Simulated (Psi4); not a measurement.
Intermolecular potential of CH2O ··· CH2O2 (SMILES C=O and O=CO). Monomers: optimised at B3LYP-D3(BJ) (def2-TZVP), held rigid. Orientation: lowest of the rigid-body minima from ten starts at GFN2-xTB. R is the distance of the centres of mass, along which the second monomer moves.

- PBE/def2-TZVP, counterpoise-corrected (Psi4)
- PBE-D3(BJ)/def2-TZVP, counterpoise-corrected (Psi4)
- PBE0-D3(BJ)/def2-TZVP, counterpoise-corrected (Psi4)
- SAPT0/jun-cc-pVDZ, frozen core (Psi4)

Interaction energies in kcal/mol; the last columns give the difference from SAPT0:

```tsv
R / Å	PBE/def2-TZVP	PBE-D3(BJ)/def2-TZVP	PBE0-D3(BJ)/def2-TZVP	SAPT0/jun-cc-pVDZ	PBE/def2-TZVP − SAPT0/jun-cc-pVDZ	PBE-D3(BJ)/def2-TZVP − SAPT0/jun-cc-pVDZ	PBE0-D3(BJ)/def2-TZVP − SAPT0/jun-cc-pVDZ
2.47	16.25	14.74	13.34	9.77	6.48	4.97	3.57
2.68	-0.33	-1.76	-2.70	-4.54	4.22	2.78	1.84
2.84	-5.41	-6.73	-7.39	-8.58	3.17	1.85	1.19
3.07	-7.56	-8.71	-9.08	-9.82	2.26	1.11	0.74
3.26	-7.34	-8.35	-8.57	-9.15	1.81	0.80	0.58
3.45	-6.49	-7.36	-7.49	-7.99	1.49	0.63	0.49
3.79	-4.74	-5.38	-5.46	-5.82	1.07	0.44	0.36
4.08	-3.51	-3.99	-4.05	-4.34	0.83	0.36	0.29
4.54	-2.18	-2.47	-2.53	-2.78	0.60	0.31	0.24
5.26	-1.09	-1.22	-1.29	-1.50	0.40	0.28	0.21
6.30	-0.49	-0.54	-0.58	-0.72	0.23	0.19	0.14
7.61	-0.24	-0.25	-0.28	-0.35	0.11	0.09	0.07
```

PBE/def2-TZVP is furthest from SAPT0/jun-cc-pVDZ at 2.47 (6.48 kcal/mol, above); its mean absolute difference over the points is 1.89 kcal/mol.

PBE-D3(BJ)/def2-TZVP is furthest from SAPT0/jun-cc-pVDZ at 2.47 (4.97 kcal/mol, above); its mean absolute difference over the points is 1.15 kcal/mol.

PBE0-D3(BJ)/def2-TZVP is furthest from SAPT0/jun-cc-pVDZ at 2.47 (3.57 kcal/mol, above); its mean absolute difference over the points is 0.81 kcal/mol.
